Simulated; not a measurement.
A nudged elastic band was laid between two geometries of C$_{2}$H$_{5}$OSi (9 atoms, charge 1, multiplicity 1).

The calculation used UKS B3LYP-D4/def2-SVP.

```yaml
movable_images: 5
climbing_image: yes
spring: 5.0 eV/Å²
optimiser: quadratic models (default)
start_path: through a guess of the saddle point
force_threshold: 0.05 eV/Å
iteration_limit: 60
end_points: relaxed
```

Initial state:

```xyz
9
Properties=species:S:1:pos:R:3
C -0.576 1.382 0.141
O 0.315 0.261 0.452
C 0.460 -0.745 -0.299
Si 1.712 -2.163 0.072
H -1.307 1.428 0.958
H 0.054 2.280 0.139
H -1.056 1.212 -0.833
H -0.107 -0.738 -1.258
H 0.505 -2.918 0.627
```

Final state:

```xyz
9
Properties=species:S:1:pos:R:3
C -0.616 1.625 -0.284
O -0.015 0.520 0.310
C 0.191 -0.816 -0.187
Si 1.131 -1.954 0.987
H 0.334 0.643 1.230
H -0.673 2.507 0.352
H -1.067 1.435 -1.255
H -0.148 -0.829 -1.229
H 0.863 -3.131 0.076
```

Problem. What changes between the two ends?

Solution. Bonds broken: C1–H5. Bonds formed: O2–H5.

Problem. What energy profile does the band end with?

Solution. The forces met the threshold. The highest image is number 3 of 0 to 6, 435.7 kJ/mol above the first end and 111.0 kJ/mol above the last; the last end lies 324.7 kJ/mol above the first. Neighbouring images differ by up to 3.2 eV, so the band resolves the path poorly. A vibrational analysis at the climbing image gives one clearly imaginary mode, 2160i cm⁻¹: a first-order saddle point.

| image | path coordinate (Å) | energy (kJ/mol) | C1–H5 (Å) | O2–H5 (Å) |
| --- | --- | --- | --- | --- |
| 0 | 0.00 | 0.0 | 1.10 | 2.06 |
| 1 | 0.59 | 19.5 | 1.09 | 1.98 |
| 2 | 1.17 | 124.6 | 1.12 | 1.67 |
| 3 | 1.76 | 435.7 | 1.47 | 1.13 |
| 4 | 2.30 | 342.5 | 1.96 | 0.98 |
| 5 | 2.84 | 327.5 | 2.03 | 0.99 |
| 6 | 3.38 | 324.7 | 2.04 | 0.99 |

Problem. What is the geometry of the highest image?

Solution. 
```xyz
9
Properties=species:S:1:pos:R:3
C -0.588 1.598 -0.159
O 0.213 0.530 0.418
C 0.285 -0.759 -0.079
Si 1.368 -2.028 0.680
H -0.631 0.838 1.099
H -0.152 2.572 0.076
H -1.132 1.331 -1.070
H -0.057 -0.808 -1.125
H 0.695 -3.273 0.160
```

The run took 2.1 min on 2 threads of INTEL(R) XEON(R) PLATINUM 8581C CPU @ 2.30GHz (Emerald Rapids) (shared host), peak memory 0.27 GiB.
